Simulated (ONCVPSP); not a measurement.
**PBE ONCV dataset for neptunium (Np), scalar-relativistic all-electron reference.**

| Property | Result |
| --- | --- |
| Element | neptunium (Np) |
| Generator | ONCVPSP 4.0.1 |
| Type | optimised norm-conserving Vanderbilt (ONCV) |
| Functional | PBE |
| Relativity | scalar-relativistic |
| Frozen core | [Xe] 4f14 |
| Valence charge | 25 |
| Reference configuration | 5d10 5f4 6s2 6p6 6d1 7s2 |
| Partial waves | 6s+7s: rc 2.05 bohr, ncon 4, nbas 8, qcut 7 1/bohr, 2 projectors; 6p: rc 0.85 bohr, ncon 4, nbas 8, qcut 9 1/bohr, 1 projector; 5d+6d: rc 1.20 bohr, ncon 5, nbas 10, qcut 10.8 1/bohr, 2 projectors; 5f: rc 1.50 bohr, ncon 4, nbas 9, qcut 9.9 1/bohr, 2 projectors, debl 3.7 Ha |
| Local potential | polynomial inside 0.75 bohr (lpopt 5, dvloc0 3 Ha) |
| Core correction | Teter function, fcfact 1.5, rcfact 1.45 |

All-electron outer shells of the reference configuration (PBE, scalar-relativistic, ld1.x):

| shell | level (eV) | outermost node (bohr) | outermost maximum (bohr) |
| --- | --- | --- | --- |
| 5p | -217.36 | 0.40 | 0.69 |
| 5d | -104.66 | 0.42 | 0.78 |
| 6s | -49.96 | 0.76 | 1.32 |
| 6p | -23.99 | 0.87 | 1.58 |
| 7s | -4.30 | 1.71 | 3.42 |
| 5f | -4.27 | 0.43 | 1.02 |
| 6d | -2.26 | 1.05 | 2.35 |
| 7p | -1.14 | 2.17 | 4.92 |

(1) Does the generator finish with these settings?

## Answers

(1) No. ONCVPSP 4.0.1 stopped with "ERROR pspot: first pseudo wave function has node, program will stop": the optimised pseudo-wave of the first projector has a node, so the radial equation cannot be inverted for a potential. The 6p radius of 0.85 bohr lies inside the outermost node of the all-electron wave at 0.87 bohr. It happened in the s channel.

Cost: the ONCVPSP run behind this lasted 0.35 s of wall time on one thread (processor not recorded).
